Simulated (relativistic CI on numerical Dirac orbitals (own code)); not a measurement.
A reference radial Dirac CI calculation of Ra⁷²⁺ gave the lowest total energy -18557.78537 Ha in 41 SCF steps, from this input:

```
atom Ra  Z=88  charge=72  electrons=16
nucleus A=226  rms_radius_fm=5.7211
hamiltonian dirac-coulomb  breit=on  qed=on  c_scale=1
orbitals kli  potential=per-configuration
slater_scale 1
correlation none
mixing on
grid step=0.0125 r_max=2
scf mixing=0.4 start=green max_iterations=150 tolerance=2e-08 node_fill=0.05
configurations
  [Ne] 3s2 3p4
  [Ne] 3s2 3p3 3d
  [Ne] 3s 3p5
  [Ne] 3s2 3p2 3d2
  [Ne] 3p6
end
```

One setting was then changed (and the iteration limit cut to 70), and the output read:

```
SCF 1: [Ne] 3s2 3p4
 iter      energy (Ha)   residual   last orbital (Ha)
    1    -18534.885031   6.03e+00   -407.25953
    2    -18569.911333   3.58e+00   -373.87832
    3    -18585.038557   8.07e-02   -329.16176
    4    -18585.232684   2.10e-02   -329.14172
    5    -18585.201991   2.29e-04   -328.93016
    6    -18585.201806   1.49e-05   -328.93148
    7    -18585.201785   1.47e-06   -328.93134
    8    -18585.201784   3.83e-09   -328.93133
SCF 2: [Ne] 3s2 3p3 3d
 iter      energy (Ha)   residual   last orbital (Ha)
    1    -18508.356130   6.00e+00   -395.85021
    2    -18543.976274   3.56e+00   -359.92396
    3    -18559.557456   7.98e-02   -312.16470
    4    -18559.713230   1.42e-02   -312.17293
    5    -18559.728563   4.89e-04   -311.92229
    6    -18559.728016   1.04e-04   -311.92380
    7    -18559.727897   2.22e-06   -311.92435
    8    -18559.727894   1.62e-08   -311.92433
SCF 3: [Ne] 3s 3p5
 iter      energy (Ha)   residual   last orbital (Ha)
    1    -18503.612014   6.04e+00   -407.25953
    2    -18539.232792   3.58e+00   -373.86441
    3    -18554.802331   7.92e-02   -329.18063
    4    -18554.989101   2.16e-02   -329.17342
    5    -18554.958722   1.53e-04   -328.95753
    6    -18554.958691   1.55e-05   -328.95933
    7    -18554.958671   1.39e-06   -328.95918
    8    -18554.958669   4.13e-09   -328.95917
SCF 4: [Ne] 3s2 3p2 3d2
 iter      energy (Ha)   residual   last orbital (Ha)
    1    -18481.366044   6.00e+00   -395.85021
    2    -18517.628325   3.56e+00   -359.74893
    3    -18533.680274   7.79e-02   -311.82931
    4    -18533.866090   1.46e-02   -311.86091
    5    -18533.852079   4.84e-04   -311.59348
    6    -18533.851561   1.04e-04   -311.59633
    7    -18533.851425   2.12e-06   -311.59722
    8    -18533.851423   3.05e-08   -311.59720
    9    -18533.851422   3.66e-09   -311.59720
SCF 5: [Ne] 3p6
 iter      energy (Ha)   residual   last orbital (Ha)
    1    -18471.183987   6.04e+00   -407.25953
    2    -18507.438021   3.58e+00   -373.84456
    3    -18523.507066   7.76e-02   -329.18677
    4    -18523.684994   2.19e-02   -329.18970
    5    -18523.655700   1.77e-04   -328.97036
    6    -18523.655762   1.54e-05   -328.97241
    7    -18523.655743   1.24e-06   -328.97226
    8    -18523.655741   3.91e-09   -328.97225
orbital energies (Ha): 1s -4034.0985  2s -920.1248  2p1/2 -895.7750  2p3/2 -782.1043  3s -368.0918  3p1/2 -359.0964  3p3/2 -328.9313
configuration averages (Ha): Dirac-Coulomb, Breit, QED
  3s2 3p4                     -18585.201784   25.969198   21.890481
  3s2 3p3 3d                  -18559.727894   25.689971   21.836397
  3s 3p5                      -18554.958669   26.058343   21.595249
  3s2 3p2 3d2                 -18533.851422   25.421796   21.782202
  3p6                         -18523.655741   26.162845   21.299598
levels: no., configuration, term, J, E (cm-1), weight
   1 3s2 3p4                3P   2                0.0  0.68
   2 3s2 3p4                1S   0           185798.6  0.65
   3 3s2 3p3 3d             3D*  2          2372559.6  0.32
   4 3s2 3p3 3d             3F*  3          2464142.8  0.27
   5 3s2 3p3 3d             3D*  1          2466564.4  0.35
   6 3s2 3p3 3d             3P*  0          2466887.8  0.64
   7 3s2 3p3 3d             3F*  4          3856581.8  0.51
   8 3s2 3p3 3d             3D*  2          3951065.6  0.34
   9 3s2 3p3 3d             3D*  3          4133046.4  0.46
  10 3s2 3p3 3d             3D*  1          4247603.5  0.33
  11 3s2 3p2 3d2            3F   2          4831973.2  0.41
  12 3s2 3p2 3d2            3P   0          5095154.7  0.59
  13 3s2 3p2 3d2            3F   3          6378096.0  0.33
  14 3s2 3p2 3d2            3P   2          6491658.5  0.23
lowest total energy -18557.816667 Ha
end: converged
```

Task: Which setting was changed?
A. node fill of the KLI weights
B. speed of light
C. QED terms
D. configuration list

Result: A. The node fill of the KLI weights 50. This setting is bad on purpose; its numbers may not be properties of the ion.
